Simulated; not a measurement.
The numbers below are computed, except where a source is named.
Ionisation ladder of krypton, from Kr I to Kr XII. Each ion is in the ground configuration listed by NIST, and IE = E(next ion) - E(this ion). Code: a radial shooting solver on a logarithmic mesh with Libxc functionals. Model: Dirac Kohn-Sham, PBE, spin-unpolarised, spherical densities, point nucleus; open shells fill j = l - 1/2 first.

species      configuration  E (hartree)  IE, Delta-SCF (eV)  -e(HOMO) (eV)   HOMO  <r> HOMO (bohr)  IE, NIST (eV)       kind  error (eV)
Kr I                  [Kr]  -2790.47967              14.057          9.041  4p3/2             1.96         14.000       exp.      +0.058
Kr II    [Ar] 3d10 4s2 4p5  -2789.96307              24.888         19.286  4p3/2             1.84         24.360       exp.      +0.528
Kr III   [Ar] 3d10 4s2 4p4  -2789.04847              36.727         30.656  4p3/2             1.75          35.84       exp.      +0.889
Kr IV    [Ar] 3d10 4s2 4p3  -2787.69879              49.398         42.936  4p3/2             1.67           50.9       exp.      -1.452
Kr V     [Ar] 3d10 4s2 4p2  -2785.88344              63.853         56.962  4p1/2             1.58           64.7  semi-emp.      -0.837
Kr VI    [Ar] 3d10 4s2 4p1  -2783.53688              78.015         70.843  4p1/2             1.53           78.5  semi-emp.      -0.475
Kr VII       [Ar] 3d10 4s2  -2780.66990              110.35         102.30  4s1/2             1.36         109.13     theory        +1.2
Kr VIII      [Ar] 3d10 4s1  -2776.61455              126.81         118.49  4s1/2             1.33         125.80       exp.        +1.0
Kr IX            [Ar] 3d10  -2771.95427              233.08         214.66  3d5/2            0.543            233  semi-emp.        +0.1
Kr X              [Ar] 3d9  -2763.38869              271.19         251.82  3d5/2            0.526            268     theory        +3.2
Kr XI             [Ar] 3d8  -2753.42267              311.13         290.86  3d5/2            0.512            308     theory        +3.1
Kr XII            [Ar] 3d7  -2741.98885              352.84         331.70  3d5/2            0.498            350     theory        +2.8

Reference values: NIST Atomic Spectra Database (exp. = measured, semi-emp. = semi-empirical, theory = theoretical value adopted there). Errors are taken from the NIST values before rounding. The ionisation energy per charge of the ion left behind rises most, in proportion, at Kr IX ([Ar] 3d10), from 15.852 to 25.898 eV. Against the entries that are not theoretical the mean signed error is +0.1 % and the largest -2.9 %. Spin polarisation and multiplet splitting are left out, so open shells lie too high by an amount that depends on their filling.

Beside tabulated values, note that spin-unpolarised runs miss the spin-polarisation part of the exchange energy of open shells.

Cost: 13 timed runs behind this needed 0.11 to 5.3 s of wall time each (median 0.13 s), on one thread (processor not recorded).
